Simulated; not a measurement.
Ge2H6O2 (`[OH][GeH2][GeH2][OH]`). Charge 0, multiplicity 1. Correlated methods include outer-core shells of Ge, which these sets cover unevenly. Scalar relativity is left out up to krypton.

```xyz
10

O     1.1201    0.7916    1.9423
Ge    0.4787   -0.6458    1.0975
Ge   -0.3294   -0.0503   -1.1181
O    -1.8769    0.8019   -0.8445
H     1.8407    1.2090    1.4658
H    -0.6456   -1.1480    2.0101
H     1.5944   -1.7093    0.9759
H    -0.5747   -1.2857   -2.0155
H     0.6502    0.8926   -1.8571
H    -2.2575    1.1440   -1.6565
```

(1) Give the diagnostics of a CCSD(T)/def2-TZVPP run (frozen core, the Gaussian-basis code of the program). (Best estimate.)

## Answers

(1) Computed: T1 = 0.0120, largest single amplitude 0.019, largest double 0.021, (T) share of the correlation energy 3.4 %, 9 CCSD cycles. The RHF solution is stable towards an unrestricted one. T1 lies under the customary mark of 0.02 for closed shells.
